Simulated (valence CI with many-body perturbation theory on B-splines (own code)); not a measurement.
Lv CIV: one-electron terms

Computed by relativistic CI+MBPT: three valence electrons over a frozen Dirac-Fock core [Ne], a basis of 11 s, 11 p, 10 d, 8 f, 5 g, 2 h functions for each j, with the one-electron correlation potential Σ1 (screened to all orders), the two-electron term Σ2, the three-electron term Σ3, Breit, model QED; selected single and double excitations, second order for the rest, scaled by the run's own slope (own B-spline code, finite nucleus).

The last digits are not significant, and no measured levels were compared; by estimate large intervals hold to a few tenths of a per cent, small ones and those within an open d or f shell to about a per cent. The start configuration was taken from a lighter ion of the sequence.

These are the spectroscopic orbitals of the CI (the correlating ones are not listed), shaped by the core and the other valence electrons. h is the expectation value of the core's Dirac-Fock operator, without the valence repulsion; Σ1 is computed up to l = 3 at one energy for each symmetry, that of its lowest orbital but kept below the first core excitation, so for empty shells it is not the orbital's own correlation shift; Breit and QED include the response of the core.

```csv
Orbital,h (hartree),Σ1 (cm⁻¹),Breit (cm⁻¹),QED (cm⁻¹),⟨r⟩ (bohr)
3s1/2,-828.41,-11082,299012,243485,0.09469
4s1/2,-437.92,-3650,109979,94677,0.1811
5s1/2,-269.14,-1661,50872,45556,0.2968
6s1/2,-181.71,-899,27933,25277,0.4411
7s1/2,-130.77,-542,16954,15433,0.6143
8s1/2,-98.55,-352,11053,10098,0.8163
3p1/2,-817.51,-15953,507140,73987,0.08655
4p1/2,-433.55,-5305,186641,27996,0.1739
5p1/2,-267.01,-2442,84493,13466,0.2900
6p1/2,-180.52,-1329,46450,7470,0.4350
7p1/2,-130.04,-803,28213,4561,0.6088
8p1/2,-98.073,-522,18404,2986,0.8115
3p3/2,-677.01,-8500,169138,64978,0.1075
4p3/2,-376.63,-3208,68022,26824,0.2023
5p3/2,-238.75,-1562,42451,13518,0.3260
6p3/2,-164.53,-878,24149,7728,0.4786
7p3/2,-120.15,-543,15017,4820,0.6600
8p3/2,-91.536,-359,9969,3206,0.8700
3d3/2,-664.63,-12280,168956,1205,0.09028
4d3/2,-371.93,-3732,65693,1741,0.1860
5d3/2,-236.45,-1705,32247,1134,0.3105
6d3/2,-163.24,-933,18149,724,0.4639
7d3/2,-119.35,-568,11218,479,0.6462
3d5/2,-640.06,-8224,79241,10839,0.09579
4d5/2,-361.31,-2438,29100,5488,0.1929
5d5/2,-230.99,-1116,14923,2997,0.3189
6d5/2,-160.08,-614,8371,1786,0.4739
7d5/2,-117.36,-376,5171,1142,0.6578
4f5/2,-359.19,-2511,6113,-1361,0.1659
5f5/2,-229.92,-1247,4276,-660,0.2924
6f5/2,-159.47,-709,2543,-368,0.4478
7f5/2,-116.98,-441,1698,-225,0.6321
4f7/2,-354.58,-2134,2426,1110,0.1694
5f7/2,-227.54,-1044,1661,605,0.2964
6f7/2,-158.09,-590,932,363,0.4525
7f7/2,-116.11,-367,620,234,0.6375
5g7/2,-227.39,,143,-416,0.2588
6g7/2,-157.99,,142,-242,0.4150
7g7/2,-116.05,,106,-153,0.6002
5g9/2,-226.01,,47.7,323,0.2614
6g9/2,-157.19,,46.9,189,0.4179
7g9/2,-115.54,,32.9,119,0.6034
6h9/2,-157.18,,,,0.3701
6h11/2,-156.65,,,,0.3722
```

Among the shells of the start configuration 3s2 3p1, Σ1 is largest in size for 3p1/2, where it is 0.0089 % of h.

Lowest root of each symmetry, sizes in configuration state functions:

```tsv
J	Parity	Roots	Reference	Variational	Second order	Change by selected CI (cm⁻¹)	Change by second order (cm⁻¹)
1/2	even	18	90	11288	4681	-19891	0
3/2	even	25	142	19547	13067	-13602	0
5/2	even	24	149	23174	20429	-14095	0
7/2	even	13	115	19005	9434	-11531	-1
9/2	even	7	78	13620	6658	-10391	-2
11/2	even	1	35	5486	6887	-13555	-2
1/2	odd	18	87	11306	8344	-19484	0
3/2	odd	27	139	19502	13235	-15083	0
5/2	odd	24	140	21298	17125	-15172	0
7/2	odd	16	112	18526	14592	-15029	-1
9/2	odd	7	68	13733	20678	-8778	-2
11/2	odd	3	34	9533	14089	-11795	-3
```

Cost: a run of the calculation behind this needed 74 s on one thread of Arm Neoverse V1. The host was shared, so the time is rough.
